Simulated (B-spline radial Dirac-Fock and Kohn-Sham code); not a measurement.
## Scattering functions of No³³⁺

System: the No³³⁺ ion in the configuration [Xe] 4f14 5d1.

Method: relativistic Hartree-Fock (Dirac-Fock) wave functions, averaged over the configuration. Computed with a radial B-spline solver. f₀ is the Fourier transform of the spherical electron density, S the Waller-Hartree incoherent function, and s = sin θ/λ. The electron scattering factor follows from the Mott-Bethe formula f_e = 0.023934 Å⁻¹·(Z − f₀)/s².

```
s (Å⁻¹)      f₀       S  f_e (Å)
      0  69.000   0.000        –
   0.09  68.607   0.333   98.671
   0.11  68.414   0.494   66.433
   0.12  68.304   0.586   56.006
   0.15  67.918   0.906   36.254
   0.17  67.616   1.154   28.475
    0.2  67.099   1.573   20.883
   0.23  66.508   2.045   16.058
   0.27  65.610   2.746   11.947
   0.31  64.598   3.516    9.315
   0.36  63.191   4.554    7.167
   0.42  61.323   5.879    5.519
   0.49  58.955   7.487    4.291
   0.57  56.081   9.358    3.383
   0.66  52.747  11.459    2.706
   0.77  48.690  13.982    2.152
    0.9  44.121  16.864    1.710
   1.05  39.340  19.991    1.360
   1.22  34.646  23.194    1.083
   1.42  30.041  26.472    0.854
   1.66  25.587  29.878    0.664
   1.93  21.679  33.307    0.516
   2.24  18.357  36.918    0.399
```

f₀ starts at the number of electrons, 69, and has fallen to half at s ≈ 1.23 Å⁻¹. The sum of ⟨r²⟩ over the electrons is 6.623 bohr². For an ion f_e diverges as s goes to zero, because of the net charge.
